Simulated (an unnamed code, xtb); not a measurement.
Molecule: C₂H₆ClGa (charge 0, singlet). SMILES: [CH3][Ga]([Cl])[CH3]

Atoms: C1, Ga2, C3, Cl4, H5, H6, H7, H8, H9, H10. Bonds: C1-Ga2, C1-H5, C1-H6, C1-H7, Ga2-C3, Ga2-Cl4, C3-H8, C3-H9, C3-H10.

Optimised bond lengths (Å) and angles (degrees) at several levels: GFN1-xTB with xtb; HF/def2-TZVP with the unnamed code; SVWN5/def2-TZVP with the unnamed code; PBE/def2-TZVP with the unnamed code; r2SCAN/def2-TZVP with the unnamed code; PBE0/def2-TZVP with the unnamed code; wB97X-V/def2-TZVP with the unnamed code.

| coordinate | GFN1-xTB | HF/def2-TZVP | SVWN5/def2-TZVP | PBE/def2-TZVP | r2SCAN/def2-TZVP | PBE0/def2-TZVP | wB97X-V/def2-TZVP |
|---|---|---|---|---|---|---|---|
| C1-Ga2 | 2.014 | 1.976 | [?] | 1.970 | 1.953 | 1.956 | 1.954 |
| C1-H5 | 1.094 | 1.084 | [?] | 1.097 | 1.090 | 1.091 | 1.092 |
| C1-H6 | 1.095 | 1.085 | [?] | 1.099 | 1.092 | 1.092 | 1.094 |
| Ga2-C3 | 2.014 | 1.976 | [?] | 1.970 | 1.953 | 1.956 | 1.954 |
| Ga2-Cl4 | 2.183 | 2.188 | [?] | 2.193 | 2.173 | 2.175 | 2.170 |
| Ga2-C1-H5 | 112.6 | 112.2 | [?] | 112.1 | 112.6 | 112.3 | 112.6 |
| Ga2-C1-H6 | 111.2 | 109.8 | [?] | 109.3 | 109.4 | 109.4 | 109.6 |
| Ga2-C1-H7 | 111.4 | 109.9 | [?] | 109.3 | 109.4 | 109.5 | 109.7 |
| H5-C1-H6 | 107.3 | 108.7 | 109.3 | 109.3 | 109.1 | 109.0 | 108.8 |
| H5-C1-H7 | 107.3 | 108.8 | 109.3 | 109.3 | 109.1 | 109.1 | 108.9 |

### Question
Fill in the missing entries.

### Answer

- C1-Ga2, SVWN5/def2-TZVP: 1.930
- C1-H5, SVWN5/def2-TZVP: 1.099
- C1-H6, SVWN5/def2-TZVP: 1.101
- Ga2-C3, SVWN5/def2-TZVP: 1.930
- Ga2-Cl4, SVWN5/def2-TZVP: 2.156
- Ga2-C1-H5, SVWN5/def2-TZVP: 112.8
- Ga2-C1-H6, SVWN5/def2-TZVP: 109.1
- Ga2-C1-H7, SVWN5/def2-TZVP: 109.1
